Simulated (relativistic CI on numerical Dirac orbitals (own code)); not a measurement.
Computed by Dirac-Coulomb-Breit CI, separate exchange-only KLI orbitals for each configuration, model QED (radiative potential, 1s self-energy scaled to tabulated hydrogen-like ionisation energies), unscaled Slater integrals (own radial code, finite nucleus).

Configuration list (outside the closed core 1s2): 2s, 2p, 3s, 3p, 3d, 4s, 4p, 4d, 4f, 5s, 5p, 5d, 5f, 5g, 6s, 6p, 6d. Levels of other configurations are missing.

At this charge energies of transitions that change n are usually good to better than 1 %, and those within a shell (Δn = 0) to a few per cent.

Outline of the computed level scheme of Bk XCV. Lowest level of each configuration: 2s 2S_1/2 at 0.0 eV; 2p 2P°_1/2 at 310.5 eV; 3s 2S_1/2 at 21511.6 eV; 3p 2P°_1/2 at 21590.3 eV; 3d 2D_3/2 at 23227.3 eV; 4s 2S_1/2 at 28760.9 eV; 4p 2P°_1/2 at 28791.6 eV; 4d 2D_3/2 at 29473.3 eV; 4f 2F°_5/2 at 29642.8 eV.

Some strong electric-dipole decays among the lowest 15 levels: 3d 2D_3/2 → 2p 2P°_1/2 (5.3e+15 s⁻¹); 3d 2D_5/2 → 2p 2P°_3/2 (5.2e+15 s⁻¹); 3p 2P°_1/2 → 2s 2S_1/2 (2.8e+15 s⁻¹); 4d 2D_3/2 → 2p 2P°_1/2 (2.0e+15 s⁻¹); 4d 2D_5/2 → 2p 2P°_3/2 (1.7e+15 s⁻¹); 3p 2P°_3/2 → 2s 2S_1/2 (1.2e+15 s⁻¹); 4p 2P°_1/2 → 2s 2S_1/2 (1.1e+15 s⁻¹); 4f 2F°_7/2 → 3d 2D_5/2 (1.1e+15 s⁻¹).

The run behind this needed 1.4 s (wall time) on one thread (processor not recorded).
